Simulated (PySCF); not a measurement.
**Input and output**

[Yb(C4H4)]+ (singlet in the valence; each metal's 4f electrons, 13 of them, lie in its core potential, out of spins and levels). PySCF 2.14.0, RKS TPSS, Yb lcecp-1-SVP with ECP59, C def2-SVP, H def2-SVP; non-relativistic Hamiltonian with scalar-relativistic core potentials where named; density fitting; no spin-orbit coupling. Purpose: level TPSS.

```python
mol = gto.M(atom='''
Yb    -0.00000    -0.00000    -0.38362
C      1.02787     0.00000     1.70480
C     -0.00000     1.02787     1.70480
C     -1.02787     0.00000     1.70480
C      0.00000    -1.02787     1.70480
H      2.11160     0.00000     1.84337
H     -0.00000     2.11160     1.84337
H     -2.11160    -0.00000     1.84337
H      0.00000    -2.11160     1.84337''',
    basis={'Yb': 'lcecp-1-SVP', 'C': 'def2-SVP', 'H': 'def2-SVP'},
    ecp={'Yb': 'lcecp-1-SVP'},
    charge=1, spin=0)
mf = dft.RKS(mol, xc='TPSS')
mf.grids.atom_grid = (75, 302)  # f atoms: unpruned, at least (60, 302)
mf = mf.density_fit()  # fitting sets: Yb AutoAux, C def2-universal-JKFIT, H def2-universal-JKFIT
mf.conv_tol = 1e-08; mf.max_cycle = 55
mf.kernel(dm0)  # dm0: converged density of the relaxed state
mf.nuc_grad_method().kernel()
```

Run from Python with OMP_NUM_THREADS=2; the lines above give its settings. Where DIIS fails, smearing, a level shift and second-order steps follow.
It took 11 s on 2 threads of AMD EPYC 7B13 (Zen 3), with other jobs on the host, from an already converged density.

(1) Where do the frontier levels lie, over both spins?

(2) What are the Mulliken charges and spins?

(3) What forces act on the atoms (eV/Å)?

The geometry was relaxed with PBE0 (Yb lcecp-1-SVP with ECP59, C def2-SVP, H def2-SVP).

An lcecp potential fixes the number of 4f electrons, so in runs with it no electron can move into or out of that shell.

Results:

(1) HOMO -9.04 eV, LUMO -7.65 eV. The 4f levels lie in the core potential and are missing.

(2) 
```json
{"atom": "Yb1", "charge (e)": "1.024", "spin (e)": "0.000"}
{"atom": "C2", "charge (e)": "-0.069", "spin (e)": "0.000"}
{"atom": "C3", "charge (e)": "-0.069", "spin (e)": "0.000"}
{"atom": "C4", "charge (e)": "-0.069", "spin (e)": "0.000"}
{"atom": "C5", "charge (e)": "-0.069", "spin (e)": "0.000"}
{"atom": "H6", "charge (e)": "0.063", "spin (e)": "0.000"}
{"atom": "H7", "charge (e)": "0.063", "spin (e)": "0.000"}
{"atom": "H8", "charge (e)": "0.063", "spin (e)": "0.000"}
{"atom": "H9", "charge (e)": "0.063", "spin (e)": "0.000"}
```
The spin of the 4f electrons in the core isn't counted.

(3) 
```
Yb   0.00  0.00 -0.40
C    0.47  0.00  0.10
C    0.00  0.47  0.10
C   -0.47  0.00  0.10
C    0.00 -0.47  0.10
H    0.09  0.00  0.00
H    0.00  0.09  0.00
H   -0.09  0.00  0.00
H    0.00 -0.09  0.00
```
Forces carry noise of the integration grid, about 0.01 to 0.03 eV/Å.
